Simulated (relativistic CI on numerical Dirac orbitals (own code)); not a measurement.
**Electric-dipole lines of Fr12+**

Calculated at this level of theory: Dirac-Coulomb-Breit CI, KLI orbitals optimised for each configuration, a model potential for QED, unscaled Slater integrals (own radial code, finite nucleus).

Configuration list (outside the closed core [Kr] 4d10 4f14): 5s²5p⁶5d⁷, 5s²5p⁶5d⁶5f, 5s²5p⁶5d⁶6s, 5s²5p⁵5d⁸, 5s²5p⁶5d⁶6p, 5s²5p⁶5d⁵6s², 5s²5p⁴5d⁹, 5s²5p⁶5d⁶5g, 5s²5p⁶5d⁵6s6p, 5s5p⁶5d⁸, 5s²5p⁶5d⁶6d, 5s²5p⁶5d⁵6p², 5s²5p⁶5d⁶7s, 5s²5p⁶5d⁶7p, 5s²5p⁵5d⁷6s, 5p⁶5d⁹. Levels of other configurations are missing.

```tsv
λ vac (nm)	Lower	Upper	A (s⁻¹)	E lower (eV)	E upper (eV)
13.997	5s²5p⁶5d⁷ ⁴F9/2 [1]	5s²5p⁶5d⁶5f ⁶H°11/2 [160]	1.17e+10	0.0000	88.5771
14.120	5s²5p⁶5d⁷ ⁴F9/2 [1]	5s²5p⁶5d⁶5f ⁴F°9/2 [149]	7.68e+09	0.0000	87.8044
14.213	5s²5p⁶5d⁷ ⁴F9/2 [1]	5s²5p⁶5d⁶6p ⁴D°7/2 [142]	3.36e+10	0.0000	87.2342
14.341	5s²5p⁶5d⁷ ⁴F9/2 [1]	5s²5p⁶5d⁶6p ⁴D°7/2 [135]	6.76e+10	0.0000	86.4569
14.393	5s²5p⁶5d⁷ ²P3/2 [2]	5s²5p⁶5d⁶6p ²D°3/2 [156]	2.22e+10	2.0205	88.1638
14.439	5s²5p⁶5d⁷ ²D5/2 [3]	5s²5p⁵5d⁸ ²D°5/2 [163]	2.49e+10	2.9281	88.7960
14.471	5s²5p⁶5d⁷ ⁴F7/2 [4]	5s²5p⁶5d⁶6p ⁴D°5/2 [194]	3.99e+10	4.9113	90.5903
14.515	5s²5p⁶5d⁷ ²P3/2 [2]	5s²5p⁶5d⁶6p ⁴D°1/2 [145]	6.46e+10	2.0205	87.4389
14.531	5s²5p⁶5d⁷ ⁴F9/2 [1]	5s²5p⁶5d⁶6p ⁴F°9/2 [120]	4.96e+10	0.0000	85.3264
14.545	5s²5p⁶5d⁷ ⁴F7/2 [4]	5s²5p⁶5d⁶6p ⁴F°7/2 [186]	1.88e+10	4.9113	90.1529
14.592	5s²5p⁶5d⁷ ²D5/2 [3]	5s²5p⁶5d⁶6p ²D°5/2 [150]	2.22e+10	2.9281	87.8937
14.633	5s²5p⁶5d⁷ ²D5/2 [3]	5s²5p⁶5d⁶5f ⁶F°3/2 [147]	2.43e+10	2.9281	87.6545
14.688	5s²5p⁶5d⁷ ²P3/2 [2]	5s²5p⁶5d⁶6p ⁴P°5/2 [134]	2.33e+10	2.0205	86.4350
14.798	5s²5p⁶5d⁷ ²D5/2 [3]	5s²5p⁶5d⁶6p ⁴D°7/2 [138]	1.37e+10	2.9281	86.7147
15.028	5s²5p⁶5d⁷ ⁴F7/2 [4]	5s²5p⁶5d⁶6p ⁴G°9/2 [144]	2.73e+10	4.9113	87.4140
15.029	5s²5p⁶5d⁷ ²D5/2 [3]	5s²5p⁶5d⁶6p ⁴G°7/2 [121]	1.61e+10	2.9281	85.4240
15.137	5s²5p⁶5d⁷ ⁴F9/2 [1]	5s²5p⁶5d⁶6p ⁴G°11/2 [96]	3.34e+10	0.0000	81.9096
15.177	5s²5p⁶5d⁷ ²G9/2 [6]	5s²5p⁶5d⁶6p ²H°11/2 [158]	1.72e+10	6.6724	88.3658
15.180	5s²5p⁶5d⁷ ²D5/2 [3]	5s²5p⁶5d⁶6p ²G°7/2 [114]	1.45e+10	2.9281	84.6062
15.234	5s²5p⁶5d⁷ ⁴F9/2 [1]	5s²5p⁶5d⁶6p ⁴F°9/2 [94]	2.74e+10	0.0000	81.3846
15.283	5s²5p⁶5d⁷ ⁴F9/2 [1]	5s²5p⁶5d⁶6p ⁴H°11/2 [93]	6.98e+09	0.0000	81.1250
15.393	5s²5p⁶5d⁷ ²P3/2 [2]	5s²5p⁶5d⁶6p ⁴F°5/2 [100]	1.47e+10	2.0205	82.5644
15.487	5s²5p⁶5d⁷ ²H11/2 [9]	5s²5p⁶5d⁶6p ²H°11/2 [158]	2.91e+10	8.3091	88.3658
15.508	5s²5p⁶5d⁷ ⁴F9/2 [1]	5s²5p⁶5d⁶6p ⁶P°7/2 [91]	2.24e+10	0.0000	79.9471
40.483	5s²5p⁶5d⁶6s ⁶D9/2 [20]	5s²5p⁶5d⁶6p ⁶F°11/2 [122]	1.78e+10	54.8731	85.4997
40.589	5s²5p⁶5d⁶6s ⁴P5/2 [21]	5s²5p⁶5d⁶6p ⁴D°7/2 [142]	8.80e+09	56.6878	87.2342
40.713	5s²5p⁶5d⁶6s ⁶D9/2 [20]	5s²5p⁶5d⁶6p ⁴F°9/2 [120]	7.80e+09	54.8731	85.3264
40.740	5s²5p⁶5d⁶6s ⁶D7/2 [25]	5s²5p⁶5d⁶6p ⁶F°9/2 [177]	1.01e+10	59.2727	89.7061
41.199	5s²5p⁶5d⁶6s ⁶D9/2 [26]	5s²5p⁶5d⁶5f ²I°11/2 [195]	5.67e+09	60.5375	90.6314
41.239	5s²5p⁶5d⁶6s ⁶D7/2 [25]	5s²5p⁶5d⁶5f ⁴G°9/2 [170]	3.63e+09	59.2727	89.3373
41.620	5s²5p⁶5d⁶6s ⁶D9/2 [26]	5s²5p⁶5d⁶5f ⁴F°9/2 [191]	3.96e+09	60.5375	90.3269
41.652	5s²5p⁶5d⁶6s ⁴D7/2 [22]	5s²5p⁶5d⁶6p ⁴D°7/2 [135]	5.67e+09	56.6900	86.4569
41.682	5s²5p⁶5d⁶6s ⁴D7/2 [22]	5s²5p⁶5d⁶6p ⁴P°5/2 [134]	7.47e+09	56.6900	86.4350
43.296	5s²5p⁶5d⁶6s ⁴D7/2 [22]	5s²5p⁶5d⁶6p ⁴F°9/2 [120]	7.67e+09	56.6900	85.3264
62.263	5s²5p⁶5d⁶6s ⁶D9/2 [20]	5s²5p⁶5d⁶6p ⁴F°9/2 [74]	2.71e+09	54.8731	74.7859
63.415	5s²5p⁶5d⁶6s ⁴H13/2 [32]	5s²5p⁶5d⁶6p ²I°13/2 [95]	1.95e+09	62.1074	81.6586
63.644	5s²5p⁶5d⁶6s ⁴G11/2 [31]	5s²5p⁶5d⁶6p ⁴F°9/2 [94]	2.49e+09	61.9037	81.3846
63.675	5s²5p⁶5d⁶6s ⁶D9/2 [26]	5s²5p⁶5d⁶6p ²H°9/2 [92]	2.12e+09	60.5375	80.0088
64.264	5s²5p⁶5d⁶6s ⁶D9/2 [20]	5s²5p⁶5d⁶6p ⁴D°7/2 [73]	3.28e+09	54.8731	74.1660
65.391	5s²5p⁶5d⁶6s ⁴P5/2 [21]	5s²5p⁶5d⁶6p ⁴P°3/2 [75]	3.71e+09	56.6878	75.6483
65.535	5s²5p⁶5d⁶6s ⁶D7/2 [25]	5s²5p⁶5d⁶6p ⁶D°5/2 [86]	2.77e+09	59.2727	78.1916
66.396	5s²5p⁶5d⁶6s ²I11/2 [59]	5s²5p⁶5d⁶6p ²K°13/2 [154]	2.79e+09	69.4308	88.1044
67.350	5s²5p⁶5d⁶6s ⁴D7/2 [29]	5s²5p⁶5d⁶6p ²H°9/2 [92]	1.83e+09	61.5998	80.0088
67.711	5s²5p⁶5d⁶6s ²H11/2 [34]	5s²5p⁶5d⁶6p ²I°13/2 [95]	2.32e+09	63.3477	81.6586
68.515	5s²5p⁶5d⁶6s ⁴D7/2 [22]	5s²5p⁶5d⁶6p ⁴F°9/2 [74]	1.82e+09	56.6900	74.7859
```

Terms are leading LS components. Brackets give the number of a level in order of energy, since labels repeat. The list gives strong lines, with weight on those to low levels, without lines whose two gauges differ by over a factor of 2.5, among the lowest 200 of 2787 levels, so that lines to higher ones, which can be the strongest, are missing. Levels whose partners in the same complex of configurations lie outside the list can be far off, and so can their lines. Rates are taken at the computed energies, electric ones in the length gauge.

At this charge energies of transitions that change n are usually good to better than 1 %, and those within a shell (Δn = 0) to a few per cent. Terms inside the open d or f shell come out 10 to 20 % too wide with unscaled integrals. Levels and lines within the n = 5 or 6 shells can be off by up to 10 % or somewhat more, and those that change n by about 2 %, since core polarisation is missing.

LS names give the leading component of a level, which can be under half, so a name can repeat, a term be missing and a line seem to break the LS rules.

Cost: the run behind this took 2.3 s (wall time) on one thread (processor not recorded).
